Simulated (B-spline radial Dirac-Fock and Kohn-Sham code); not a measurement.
Z = 86 (radon), transition energy 921 keV. Model: a Dirac-Hartree-Slater potential of the neutral atom with a Latter tail (no hole, which puts coefficients of high multipoles low close above an edge), finite nucleus with surface currents. Program: a radial atomic solver. Subshells that would emit electrons below 1 keV are left out.

Question: A pure transition shows α(K) = 0.0328, L1/L2 = 0.886 and L1/L3 = 7.08. What is its multipolarity?
A. M1
B. M2
C. E1
D. E4
E. M4
F. M3
G. E3
H. E2

Answer: D. For comparison, α(K), L1/L2, L1/L3 are E1 0.00284, 9.97, 17.0; E2 0.00740, 2.70, 11.1; E3 0.0163, 1.33, 8.89; M1 0.0245, 9.75, 169; M2 0.0578, 7.33, 64.4; M3 0.107, 5.40, 18.4; M4 0.189, 4.20, 7.80.

Values without a named source are computed, but for edge energies of neutral atoms, which are taken from tables.
